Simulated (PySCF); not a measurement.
From one molecule to another.

First species: C₆H₄N₂.
SMILES: `N#CC1=CC=CC=N1`

Second species: C2H6O2Si.
Structure used (GFN2-xTB), in Å, numbered top down from 1:
```
atom  x, y, z in Å
C1    -1.806    0.363    0.165
C2    -1.255   -0.762   -0.252
O3     0.055   -1.055   -0.261
Si4    1.396   -0.264    0.185
O5     1.495    1.109   -0.682
H6    -2.870    0.503    0.131
H7    -1.204    1.172    0.541
H8    -1.849   -1.583   -0.639
H9     1.392    0.068    1.609
H10    2.403   -1.238   -0.202
H11    2.247    1.690   -0.620
```

Levels: wB97X-D/def2-SVPD for dipole moment, HOMO energy, LUMO energy, HOMO–LUMO gap, static isotropic polarisability and electronic spatial extent ⟨r²⟩ about the centre of nuclear charge; TDDFT wB97X-D/def2-SVPD for lowest singlet excitation; TDA wB97X-D/def2-SVPD for lowest triplet excitation (Tamm–Dancoff); GFN2-xTB for rotational constant A and rotational constant C. Geometries: GFN2-xTB. Each species is one conformer at its optimised geometry, gas phase, non-relativistic unless stated; the electronic structure was computed with PySCF and density fitting.

The conformers computed, where there is a choice (atom-mapped SMILES and torsion angles):
- `[CH2:1]=[CH:2][O:3][SiH2:4][OH:5]`: C1–C2–O3–Si4 0°, C2–O3–Si4–O5 -60°, H–O5–Si4–O3 -175°

Values for the first species:

```
Dipole moment                                                     : 5.87 D
HOMO energy                                                       : -9.97 eV
LUMO energy                                                       : -0.33 eV
HOMO–LUMO gap                                                     : 9.64 eV
Lowest singlet excitation                                         : 4.76 eV
Lowest triplet excitation (Tamm–Dancoff)                          : 3.95 eV
Static isotropic polarisability                                   : 78.0 au
Electronic spatial extent ⟨r²⟩ about the centre of nuclear charge : 871 bohr²
Rotational constant A                                             : 5.924 GHz
Rotational constant C                                             : 1.274 GHz
```

Question: Estimate the same properties for the second species, and the change in each.

Answer: 
| property | first | second | second less first |
| --- | --- | --- | --- |
| dipole moment | 5.87 D | 1.56 D | -4.31 D |
| HOMO energy | -9.97 eV | -8.89 eV | +1.08 eV |
| LUMO energy | -0.33 eV | 1.73 eV | +2.06 eV |
| HOMO–LUMO gap | 9.64 eV | 10.62 eV | +0.98 eV |
| lowest singlet excitation | 4.76 eV | 6.86 eV | +2.10 eV |
| lowest triplet excitation (Tamm–Dancoff) | 3.95 eV | 4.54 eV | +0.59 eV |
| static isotropic polarisability | 78.0 au | 56.5 au | -21.5 au |
| electronic spatial extent ⟨r²⟩ about the centre of nuclear charge | 871 bohr² | 568 bohr² | -303 bohr² |
| rotational constant A | 5.924 GHz | 7.945 GHz | +2.021 GHz |
| rotational constant C | 1.274 GHz | 2.272 GHz | +0.998 GHz |

On the first: The 8 singlets span 4.76 to 7.56 eV, and their oscillator strengths add up to 1.06. The vertical singlet–triplet gap S1 − T1 is 0.81 eV (TDDFT singlet less Tamm–Dancoff triplet; S1: HOMO−1→LUMO, weight 0.97; T1: HOMO→LUMO, weight 0.81).

On the second: The dipole equals about 5.2 × 10⁻³⁰ C·m (1 D = 3.33564 × 10⁻³⁰ C·m). The vertical singlet–triplet gap S1 − T1 is 2.32 eV (TDDFT singlet less Tamm–Dancoff triplet).

Time and hardware: of two timed runs behind this (TDDFT wB97X-D/def2-SVPD; inputs of 11 to 12 atoms), the shorter needed 13 s of wall time and the longer 36 s, on one thread (processor not recorded).
